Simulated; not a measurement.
Gas-phase electronic energies from the program, PBE0-D4/def2-TZVP geometries. CCSD(T)/CBS adds triple-zeta CCSD(T) − MP2 to the extrapolated MP2 energy (def2 sets, frozen cores). This one scheme is used for every species. DFT in def2-TZVPP. B3LYP here is the variant with VWN-RPA as its local correlation; programs differ in this. For Ge outer-core shells are correlated without core-valence functions, which leaves a few kJ/mol of doubt a bond. Scalar relativity is left out up to krypton. Each species was taken in one conformer, which may not be the lowest.

`[CH3][GeH]([SiH3])[PH2]` + H–F → `[CH3][GeH]([F])[SiH3]` + PH₃  (cleavage of the Ge–P bond)

```
             level  ΔE (kJ/mol)  difference from CCSD(T)/CBS
            PBE-D4        -23.2                          2.3
         r2SCAN-D4        -34.5                         -9.0
           PBE0-D4        -21.6                          3.9
          B3LYP-D4        -36.3                        -10.8
           ωB97X-V        -42.0                        -16.5
               PBE        -30.9                         -5.4
            r2SCAN        -36.6                        -11.1
             B3LYP        -48.6                        -23.1
     HF/def2-TZVPP        -63.1                        -37.6
    MP2/def2-TZVPP        -22.5                          3.0
   CCSD/def2-TZVPP        -34.0                         -8.5
     HF/def2-QZVPP        -65.7                        -40.2
    MP2/def2-QZVPP        -21.1                          4.4
SCS-MP2/def2-QZVPP        -34.2                         -8.7
     MP2/CBS(def2)        -18.5                          7.0
    CCSD/CBS(def2)        -30.0                         -4.5
       CCSD(T)/CBS        -25.5                            0
```

Largest T1 diagnostic among the species: 0.013.

In def2-TZVPP, CCSD(T) changes the Hartree–Fock value by +33.6 kJ/mol (the triples alone add +4.5 kJ/mol) and MP2 changes it by +40.6 kJ/mol. The D4 term adds +12.3 kJ/mol with B3LYP and +7.0 kJ/mol with PBE0; it sums over pairs of atoms, weighted by their polarisabilities, and B3LYP, whose exchange is more repulsive, gets the larger term.

CCSD(T)/CBS has its own doubt, a few kJ/mol and more with outer-core shells, so smaller differences from it don't rank the levels.

Wall-clock times of runs on species here (2 to 13 atoms): PBE-D4/def2-TZVPP single point (4 runs), 0.2 to 3.3 s each on 2 to 4 threads; B3LYP-D4/def2-TZVPP single point (4 runs), 0.25 to 7.5 s each on 2 to 4 threads; CCSD(T)/def2-QZVPP single point (2 runs), 0.75 to 10 s each on 2 threads; wB97X-V/def2-TZVPP single point (4 runs), 0.4 to 11 s each on 2 to 4 threads; PBE0-D4/def2-TZVP relaxation (4 runs), 0.76 to 48 s each on 2 to 4 threads; CCSD(T)/def2-TZVPP single point (4 runs), 0.25 s to 4.5 min each on 2 to 4 threads. They ran on Arm Neoverse V1 or Arm Neoverse V2 (where recorded). Some hosts were shared with other jobs. The program was a development build.
